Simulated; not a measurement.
Basis-set extrapolation for C2H6AlN (`CC#[N+][AlH3-]`) (PBE0-D4/def2-TZVP geometry, frozen core, the Gaussian-basis code of the program). Multiplicity 1, RHF reference.

|  | def2-TZVPP | def2-QZVPP |
| --- | --- | --- |
| HF | -375.649524 | -375.662762 |
| MP2 correlation | -0.612423 | -0.652431 |
| CCSD(T) correlation | -0.676295 | not run |

Energies in hartree. Use E(X) = E(∞) + A·exp(−7.88·√X) for Hartree–Fock and E(X) = E(∞) + B·X^(−2.97) for correlation, with X = 3 and 4, and add CCSD(T) minus MP2 of the smaller set to the MP2 limit.

**Question.** What is the CCSD(T) energy at the basis-set limit?

**Answer.** HF limit: -375.662762 + (-0.013238) × 0.13774 = -375.66459. MP2 limit: -0.652431 + (-0.040008) × 0.74074 = -0.68207. Higher-order term: -0.676295 − (-0.612423) = -0.06387. Total: -376.41053 hartree, 222.4 kJ/mol below CCSD(T)/def2-TZVPP.

Wall times of runs on this molecule (10 atoms): PBE0-D4/def2-TZVPP single point, 2.4 s; PBE0-D4/def2-TZVP vibrational analysis, 1.7 min. They ran on 2 threads of AMD EPYC 7R13. The hosts were shared, and the program was a development build.
